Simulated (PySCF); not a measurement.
Order these species by their calculated properties.

Species are written as SMILES; each is one conformer at its optimised geometry, gas phase, non-relativistic unless stated; the electronic structure was computed with PySCF and density fitting.

The conformers computed, where there is a choice (atom-mapped SMILES and torsion angles):
- `[CH3:1][Si@:2]([SiH3:3])([PH2:4])[CH2:5][SiH3:6]`: C1–Si2–C5–Si6 -62°, H–P4–Si2–C1 169°, H–P4–Si2–C1 76°
- `[O:1]=[C:2]([F:3])[c:4]1[cH:5][cH:6][cH:7][o:8]1`: O1–C2–C4–C5 180°
- `[O:1]=[CH:2][c:3]1[cH:4][o:5][c:6]([F:7])[cH:8]1`: O1–C2–C3–C4 0°
- `[CH2:1]=[CH:2][CH2:3][O:4][C:5](=[S:6])[CH2:7][F:8]`: C1–C2–C3–O4 134°, C2–C3–O4–C5 179°, C3–O4–C5–S6 0°, O4–C5–C7–F8 7°
- `[CH3:1][O:2][SiH2:3][SiH3:4]`: C1–O2–Si3–Si4 180°
- `[CH3:1][CH2:2][Si@H:3]([SiH3:4])[SiH2:5][PH2:6]`: C1–C2–Si3–Si4 180°, C2–Si3–Si5–P6 157°, H–P6–Si5–Si3 70°, H–P6–Si5–Si3 162°
- `[O:1]=[S:2](=[O:3])([OH:4])[C:5]1=[CH:6][CH2:7]1`: O1–S2–C5–C6 -29°, H–O4–S2–O1 -8°
- `[CH3:1][O:2][S:3](=[O:4])(=[O:5])[CH2:6][CH2:7][F:8]`: C1–O2–S3–O4 158°, O2–S3–C6–C7 -157°, S3–C6–C7–F8 -68°

(1) Rank by HOMO–LUMO gap, highest first (CAM-B3LYP/def2-SVPD at GFN2-xTB geometries).
A. `C[SiH2]O[SiH3]`
B. `FC1=C(F)OC1`
C. `C[Si@](P)(C[SiH3])[SiH3]`
D. `CC(C)=C(C)C`
E. `O=C(F)c1ccco1`
F. `c1(coc(c1)F)C=O`

(2) Give the two extremes of that set in kcal/mol.

(3) Rank by electronic spatial extent ⟨r²⟩ about the centre of nuclear charge, highest first (CAM-B3LYP/def2-SVPD at GFN2-xTB geometries).
A. `C=CCOC(=S)CF`
B. `[SiH3][SiH2]OC`
C. `O=CC1=COC(F)=C1`
D. `FC1=C(F)OC1`
E. `C[SiH2]O[SiH3]`

(4) Give the two extremes of that set in Å².

(5) Rank by lowest singlet excitation, highest first (TDDFT CAM-B3LYP/def2-SVPD at GFN2-xTB geometries).
A. `C=CCOC(=S)CF`
B. `O=Cc1coc(F)c1`
C. `O([SiH3])[SiH2]C`
D. `FC1=C(F)OC1`
E. `C[Si@]([SiH3])(P)C[SiH3]`
F. `CO[SiH2][SiH3]`
G. `O=C(F)c1ccco1`

(6) By how much do the two ends of that ranking differ?

(7) Rank by smallest rotational constant, lowest first (GFN2-xTB).
A. `CC(C)=C(C)C`
B. `CC[Si@H]([SiH3])[SiH2]P`
C. `CO[SiH2][SiH3]`
D. `COS(=O)(=O)CCF`
E. `FC1=C(OC1)F`
F. `O=S(=O)(O)C1=CC1`

(8) Give the two extremes of that set in cm⁻¹.

(9) Rank by dipole moment, lowest first (CAM-B3LYP/def2-SVPD at GFN2-xTB geometries).
A. `C[Si@]([SiH3])(P)C[SiH3]`
B. `C[SiH2]O[SiH3]`
C. `O=C(c1ccco1)F`
D. `FC1=C(F)OC1`
E. `CC(=C(C)C)C`
F. `CO[SiH2][SiH3]`

(10) Rank by HOMO energy, lowest first (CAM-B3LYP/def2-SVPD at GFN2-xTB geometries).
A. `CC(C)=C(C)C`
B. `C[SiH2]O[SiH3]`
C. `O(C(CF)=S)CC=C`
D. `O=C(F)c1ccco1`
E. `FC1=C(F)OC1`
F. `O=Cc1coc(F)c1`
G. `CO[SiH2][SiH3]`

(11) Give the two extremes of that set in hartree.

Answers

(1) A (10.67 eV), B (9.41 eV), C (9.16 eV), D (8.86 eV), E (7.99 eV), F (7.77 eV).

(2) `O=Cc1coc(F)c1`: 179 kcal/mol; `C[SiH2]O[SiH3]`: 246 kcal/mol.

(3) A (1503 bohr²), C (977 bohr²), B (717 bohr²), E (704 bohr²), D (484 bohr²).

(4) `FC1=C(F)OC1`: 136 Å²; `C=CCOC(=S)CF`: 421 Å².

(5) C (7.34 eV), F (6.83 eV), E (6.47 eV), D (5.98 eV), G (5.29 eV), B (3.94 eV), A (3.50 eV).

(6) By 3.84 eV, between `C[SiH2]O[SiH3]` and `C=CCOC(=S)CF`.

(7) B (0.608 GHz), D (1.127 GHz), F (1.693 GHz), C (1.802 GHz), A (1.910 GHz), E (2.244 GHz).

(8) `CC[Si@H]([SiH3])[SiH2]P`: 0.0203 cm⁻¹; `FC1=C(F)OC1`: 0.0748 cm⁻¹.

(9) E (0.02 D), A (0.27 D), B (0.77 D), F (1.24 D), D (1.80 D), C (4.79 D).

(10) B (-9.73 eV), G (-9.59 eV), D (-8.96 eV), F (-8.61 eV), E (-8.36 eV), C (-8.25 eV), A (-7.56 eV).

(11) `C[SiH2]O[SiH3]`: -0.358 Eh; `CC(C)=C(C)C`: -0.278 Eh.

Cost: 11 timed runs behind this (inputs of 8 to 19 atoms) needed 14 to 91 s of wall time each (median 59 s), on one thread of various Arm Neoverse and Intel Xeon processors (where recorded). For example: TDDFT CAM-B3LYP/def2-SVPD (8 runs, 8 to 19 atoms), 14 to 91 s each; TDDFT B3LYP/def2-SVPD (2 runs, 15 to 19 atoms), 59 to 91 s each. Each time covers all that its run computed. Some hosts were shared, so the times are rough.
